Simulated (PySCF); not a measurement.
Electronic structure of Rn⁺ (radon, charge +1) at the r2SCAN level

Configuration: [Xe] 4f14 5d10 6s2 6p5, 2P determinant. Calculation: PySCF 2.14, in x2c-QZVPPall; the spin-free X2C one-electron Hamiltonian (Gaussian nucleus).

```
Total energy                                                  : -23562.46 hartree
One-electron energy                                           : -32103.94 hartree
Hartree (Coulomb) energy                                      : 8971.19 hartree
Exchange-correlation energy                                   : -429.72 hartree
⟨S²⟩                                                          : 0.7550
⟨L²⟩                                                          : 2.027
Sum of ⟨r⟩                                                    : 48.91 bohr
Sum of ⟨r²⟩                                                   : 64.65 bohr²
Traceless quadrupole moment −½Σ⟨3z² − r²⟩ along its main axis : 2.17 e·bohr²
Langevin diamagnetic susceptibility                           : -51.2 ×10⁻⁶ cm³/mol
Time after the integrals                                      : of the order of 23 core-seconds
```

```json
{"shell": "1s α", "electrons": "1", "mean orbital energy (eV)": "-98288.2", "spread (eV)": "0", "rms radius, mean of both spins (bohr)": "0.0169"}
{"shell": "1s β", "electrons": "1", "mean orbital energy (eV)": "-98288.1", "spread (eV)": "0", "rms radius, mean of both spins (bohr)": "0.0169"}
{"shell": "2s α", "electrons": "1", "mean orbital energy (eV)": "-17932.3", "spread (eV)": "0", "rms radius, mean of both spins (bohr)": "0.0683"}
{"shell": "2s β", "electrons": "1", "mean orbital energy (eV)": "-17932.2", "spread (eV)": "0", "rms radius, mean of both spins (bohr)": "0.0683"}
{"shell": "2p α", "electrons": "3", "mean orbital energy (eV)": "-15301.1", "spread (eV)": "0.071", "rms radius, mean of both spins (bohr)": "0.0635"}
{"shell": "2p β", "electrons": "3", "mean orbital energy (eV)": "-15301.1", "spread (eV)": "0.027", "rms radius, mean of both spins (bohr)": "0.0635"}
{"shell": "3s α", "electrons": "1", "mean orbital energy (eV)": "-4419.2", "spread (eV)": "0", "rms radius, mean of both spins (bohr)": "0.174"}
{"shell": "3s β", "electrons": "1", "mean orbital energy (eV)": "-4419.2", "spread (eV)": "0", "rms radius, mean of both spins (bohr)": "0.174"}
{"shell": "3p α", "electrons": "3", "mean orbital energy (eV)": "-3668.1", "spread (eV)": "0.150", "rms radius, mean of both spins (bohr)": "0.178"}
{"shell": "3p β", "electrons": "3", "mean orbital energy (eV)": "-3668.1", "spread (eV)": "0.119", "rms radius, mean of both spins (bohr)": "0.178"}
{"shell": "3d α", "electrons": "5", "mean orbital energy (eV)": "-2904.3", "spread (eV)": "0.134", "rms radius, mean of both spins (bohr)": "0.163"}
{"shell": "3d β", "electrons": "5", "mean orbital energy (eV)": "-2904.3", "spread (eV)": "0.104", "rms radius, mean of both spins (bohr)": "0.163"}
{"shell": "4s α", "electrons": "1", "mean orbital energy (eV)": "-1068.7", "spread (eV)": "0", "rms radius, mean of both spins (bohr)": "0.379"}
{"shell": "4s β", "electrons": "1", "mean orbital energy (eV)": "-1068.6", "spread (eV)": "0", "rms radius, mean of both spins (bohr)": "0.379"}
{"shell": "4p α", "electrons": "3", "mean orbital energy (eV)": "-820.03", "spread (eV)": "0.293", "rms radius, mean of both spins (bohr)": "0.405"}
{"shell": "4p β", "electrons": "3", "mean orbital energy (eV)": "-820.00", "spread (eV)": "0.239", "rms radius, mean of both spins (bohr)": "0.405"}
{"shell": "4d α", "electrons": "5", "mean orbital energy (eV)": "-533.75", "spread (eV)": "0.292", "rms radius, mean of both spins (bohr)": "0.428"}
{"shell": "4d β", "electrons": "5", "mean orbital energy (eV)": "-533.72", "spread (eV)": "0.233", "rms radius, mean of both spins (bohr)": "0.428"}
{"shell": "4f α", "electrons": "7", "mean orbital energy (eV)": "-227.97", "spread (eV)": "0.313", "rms radius, mean of both spins (bohr)": "0.444"}
{"shell": "4f β", "electrons": "7", "mean orbital energy (eV)": "-227.93", "spread (eV)": "0.245", "rms radius, mean of both spins (bohr)": "0.444"}
{"shell": "5s α", "electrons": "1", "mean orbital energy (eV)": "-213.64", "spread (eV)": "0", "rms radius, mean of both spins (bohr)": "0.817"}
{"shell": "5s β", "electrons": "1", "mean orbital energy (eV)": "-213.54", "spread (eV)": "0", "rms radius, mean of both spins (bohr)": "0.817"}
{"shell": "5p α", "electrons": "3", "mean orbital energy (eV)": "-140.67", "spread (eV)": "0.597", "rms radius, mean of both spins (bohr)": "0.922"}
{"shell": "5p β", "electrons": "3", "mean orbital energy (eV)": "-140.61", "spread (eV)": "0.482", "rms radius, mean of both spins (bohr)": "0.922"}
{"shell": "5d α", "electrons": "5", "mean orbital energy (eV)": "-56.576", "spread (eV)": "0.742", "rms radius, mean of both spins (bohr)": "1.15"}
{"shell": "5d β", "electrons": "5", "mean orbital energy (eV)": "-56.445", "spread (eV)": "0.485", "rms radius, mean of both spins (bohr)": "1.15"}
{"shell": "6s α", "electrons": "1", "mean orbital energy (eV)": "-31.686", "spread (eV)": "0", "rms radius, mean of both spins (bohr)": "1.96"}
{"shell": "6s β", "electrons": "1", "mean orbital energy (eV)": "-30.686", "spread (eV)": "0", "rms radius, mean of both spins (bohr)": "1.96"}
{"shell": "6p α", "electrons": "3", "mean orbital energy (eV)": "-16.750", "spread (eV)": "1.390", "rms radius, mean of both spins (bohr)": "2.48"}
{"shell": "6p β", "electrons": "2", "mean orbital energy (eV)": "-15.911", "spread (eV)": "0", "rms radius, mean of both spins (bohr)": "2.48"}
```

Spin-orbit coupling, absent here, splits the open shell strongly.

Densities and radii are taken from the X2C orbitals without a picture-change correction, which distorts them close to the nucleus.
